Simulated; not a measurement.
Consider the silylene formation by 1,1-elimination: `C[SiH](S)[AlH][OH]` → `[CH3][AlH][OH]` + `[SiH]S`.

Calculated with an electronic-structure code (gas phase, PBE0-D4/def2-TZVP geometries, no zero-point term in ΔE). CCSD(T)/CBS is the MP2 limit (def2-TZVPP, def2-QZVPP) plus CCSD(T) − MP2 in def2-TZVPP, frozen cores. This one scheme is used for every species. DFT in def2-TZVPP. B3LYP here is the variant with VWN-RPA as its local correlation; programs differ in this. One conformer a species, not always the lowest. Close contacts that the SMILES don't draw, and that count in the energies: Al···S 2.63 Å in `C[SiH](S)[AlH][OH]`.

CCSD(T)/CBS gives +157.0 kJ/mol.

(1) Another level gave +146.8 kJ/mol. Which?
A. B3LYP-D4/def2-TZVPP
B. PBE0-D4/def2-TZVPP
C. CCSD(T)/def2-TZVPP
D. PBE-D4/def2-TZVPP

Largest T1 diagnostic among the species: 0.016.

Results:

(1) A. B3LYP-D4 146.8, PBE-D4 167.0, CCSD(T)/def2-TZVPP 152.4, PBE0-D4 176.4 kJ/mol.

The D4 term adds +19.8 kJ/mol with B3LYP and +11.0 kJ/mol with PBE0; it sums over pairs of atoms, weighted by their polarisabilities, and B3LYP, whose exchange is more repulsive, gets the larger term. In def2-TZVPP, CCSD(T) changes the Hartree–Fock value by +27.8 kJ/mol (the triples alone add +5.2 kJ/mol) and MP2 changes it by +40.5 kJ/mol. From PBE to PBE0 (25 % exact exchange), in def2-TZVPP and without D4, ΔE moves by +10.7 kJ/mol.

CCSD(T)/CBS has its own doubt, a few kJ/mol and more with outer-core shells, so smaller differences from it don't rank the levels.

Wall times of runs on species here (4 to 12 atoms): PBE-D4/def2-TZVPP single point (3 runs), 1.1 to 3.3 s each on 2 to 4 threads; B3LYP-D4/def2-TZVPP single point (3 runs), 1.4 to 7 s each on 2 to 4 threads; CCSD(T)/def2-QZVPP single point, 27 s on 2 threads; PBE0-D4/def2-TZVP vibrational analysis (2 runs), 30 to 98 s each on 2 threads. The processor was Arm Neoverse V2 (where recorded). Some hosts were shared, so the times are rough. The program was a development build.
